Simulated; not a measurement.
Isolated molecules relaxed with PBE0-D4/def2-TZVP; ΔE leaves out vibrations. CBS: MP2 limit from def2 TZ/QZ plus the TZ coupled-cluster correction, frozen cores. Functionals use def2-TZVPP. B3LYP here is the variant with VWN-RPA as its local correlation; programs differ in this. For Ge outer-core shells are correlated without core-valence functions, which leaves a few kJ/mol of doubt a bond. Scalar relativity is left out up to krypton. Each species was taken in one conformer, which may not be the lowest.

`[SiH3][GeH2][CH2]S` + `CB(C)F` → `CB(F)[SiH3]` + `[CH3][GeH2][CH2]S`  (redistribution)

`[SiH3][GeH2][CH2]S`:

```xyz
12

Si   -1.483   -0.615   -1.114
Ge    0.028    1.003   -0.237
C     1.536    0.054    0.601
S     0.965   -1.207    1.764
H    -0.705   -1.708   -1.756
H    -2.358    0.014   -2.141
H    -2.340   -1.183   -0.044
H    -0.649    1.848    0.863
H     0.548    1.968   -1.324
H     2.236    0.741    1.077
H     2.078   -0.492   -0.174
H     0.146   -0.423    2.485
```

`CB(C)F`:

Z-matrix (Å, degrees):
```
C
B 1 1.563
H 1 1.092 2 112.8
H 1 1.098 2 107.8 3 -116.8
H 1 1.092 2 113.1 3 125.1
C 2 1.563 1 125.0 3 30.8
F 2 1.337 1 117.5 3 -149.2
H 6 1.092 2 112.9 1 28.4
H 6 1.098 2 107.8 1 -88.7
H 6 1.092 2 112.9 1 153.5
```

`CB(F)[SiH3]`:

```xyz
10

C     1.406    0.260    0.718
B    -0.012   -0.372    0.597
F    -0.439   -1.184    1.562
Si   -1.303   -0.058   -0.958
H     1.332    1.353    0.678
H     1.939   -0.029    1.626
H     2.011   -0.014   -0.154
H    -1.599   -1.344   -1.649
H    -0.743    0.890   -1.960
H    -2.593    0.498   -0.459
```

`[CH3][GeH2][CH2]S`:

Cartesian coordinates in Å:
```
C 0.002 1.707 0.492
Ge -0.056 0.293 -0.846
C -0.531 -1.414 0.006
S 0.682 -1.928 1.245
H 0.661 1.409 1.308
H 0.372 2.635 0.056
H -0.997 1.885 0.895
H 1.330 0.105 -1.501
H -1.083 0.619 -1.952
H -1.467 -1.286 0.555
H -0.689 -2.203 -0.731
H 1.775 -1.823 0.472
```

```tsv
level	ΔE (kJ/mol)
B3LYP-D4	67.8
ωB97X-V	64.7
ωB97M-V	68.6
B2PLYP	65.3
PBE	65.8
B3LYP	65.7
HF/def2-TZVPP	65.0
MP2/def2-TZVPP	65.0
```

Task: What does CCSD(T)/CBS give? (An estimate is asked.)

Result: The calculation gave: +65.7 kJ/mol. The listed levels differ from it by 2.1, -1.0, 2.9, -0.4, 0.1, 0.0, -0.7, -0.7 kJ/mol.

Largest T1 diagnostic among the species: 0.013.

CCSD(T)/CBS has its own doubt, a few kJ/mol and more with outer-core shells, so smaller differences from it don't rank the levels.

Wall times of runs on species here (10 to 12 atoms): PBE0-D4/def2-TZVPP single point (4 runs), 1.4 to 3.8 s each; B3LYP-D4/def2-TZVPP single point (4 runs), 2 to 6 s each; B97M-V/def2-TZVPP single point (3 runs), 4.3 to 14 s each; wB97M-V/def2-TZVPP single point (4 runs), 5.5 to 16 s each; PBE0-D4/def2-TZVP vibrational analysis (3 runs), 57 s to 4.1 min each; CCSD(T)/def2-TZVPP single point (4 runs), 42 s to 3.9 min each. They ran on 2 to 4 threads of Arm Neoverse V1 or Arm Neoverse V2 (where recorded). Some hosts were shared with other jobs. The program was a development build.
